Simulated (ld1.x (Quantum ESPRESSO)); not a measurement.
# How hard is this silver ultrasoft potential?

* Element: Ag
* Generator: ld1.x (Quantum ESPRESSO) 7.5
* Type: ultrasoft
* Functional: PBE
* Relativity: non-relativistic
* Frozen core: [Ar] 3d10
* Valence charge: 19
* Reference configuration: 4s2 4p6 4d10 5s1 5p0
* Partial waves: 4s (bound): rcut 1.25, rcutus 1.40 bohr; 5s (bound): rcut 1.25, rcutus 1.40 bohr; 4p (bound): rcut 2.00, rcutus 2.15 bohr; 5p (bound, empty): rcut 2.00, rcutus 2.15 bohr; 4d (bound): rcut 0.85, rcutus 1.15 bohr; 4d channel at 0.3 Ry: rcut 0.85, rcutus 1.15 bohr
* Local potential: all-electron potential smoothed inside 1.35 bohr (lloc = -1)
* Core correction: none
* Augmentation charge: PSQ, inside the norm-conserving radii

The pseudo-atom Hamiltonian at the reference potential is diagonalised in spherical Bessel functions j_l(qr) that vanish at 20 bohr, with q² up to the cutoff. All-electron valence levels (Ry): 4s -6.4488, 5s -0.2934, 4p -4.1667, 5p -0.0563, 4d -0.5813.

Question: How do the lowest levels (Ry) of each channel move with the cutoff, and are there ghosts?

Answer:

```
cutoff (Ry)     s #1     s #2     p #1     p #2    p #3     d #1    f #1  Σ f·Δε (mRy)
          8  -5.7324  -0.2232  -3.4942  -0.0523  0.0554   0.0539  0.1083       11891.1
         18  -6.3989  -0.2834  -4.1660  -0.0562  0.0540   0.0005  0.1083        5932.9
         40  -6.4484  -0.2930  -4.1666  -0.0562  0.0540  -0.4652  0.1083        1164.0
         60  -6.4488  -0.2934  -4.1667  -0.0562  0.0540  -0.5711  0.1083         103.1
        110  -6.4489  -0.2934  -4.1667  -0.0562  0.0540  -0.5810  0.1083           3.7
        180  -6.4489  -0.2934  -4.1667  -0.0562  0.0540  -0.5814  0.1083           0.5
        400  -6.4489  -0.2934  -4.1667  -0.0562  0.0540  -0.5814  0.1083           0.0
```

Result: no extra level below or beside the all-electron valence levels (s, p, d, f tested); 10 mRy is reached at 80 Ry and 1 mRy at 140 Ry.

Timing: the calculation behind this took 1.6 s of wall time on one thread (processor not recorded).
